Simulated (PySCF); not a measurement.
trichloro(chlorosilyl)silane (Cl₄H₂Si₂), SMILES Cl[SiH2][Si](Cl)(Cl)Cl. Heavy atoms are numbered as in [SiH2:1]([Cl:2])[Si:3]([Cl:4])([Cl:5])[Cl:6]. Hydrogens are named by the atom that carries them.

Geometry: r2SCAN-D4/def2-SVP. Other conformers were not sampled.

The numbers are results of PBE/def2-TZVP (PySCF), not measurements.

ESP charges are fitted to the potential on shells at 1.4 to 2.0 van der Waals radii. Atomic charges (e), one atom of each kind:

```
atom        ESP fit  Löwdin    IAO  Mulliken  meta-Löwdin
----------  -------  ------  -----  --------  -----------
Si1 (SiH2)     0.05   -0.15   0.48      0.21         0.40
Cl2           -0.07    0.23  -0.29     -0.20          [?]
Si3           -0.05   -0.86   0.78      0.48          [?]
Cl4           -0.01    0.28  -0.27     -0.17        -0.24
H on Si1       0.04   -0.02  -0.09      0.01          [?]
```

### Question
Some entries are withheld; supply them. (The exact figures need the calculation; the answer reports its results.)

### Answer

- Cl2, meta-Löwdin: -0.26
- Si3, meta-Löwdin: 0.71
- H on Si1, meta-Löwdin: -0.06

Computed Mayer and Wiberg (Löwdin basis) orders of the bonds:
```tsv
bond	Mayer	Wiberg
Si1–Cl2	1.17	1.85
Si1–Si3	0.88	1.08
Si3–Cl4	1.21	1.87
Si3–Cl5	1.21	1.87
Si3–Cl6	1.19	1.86
```
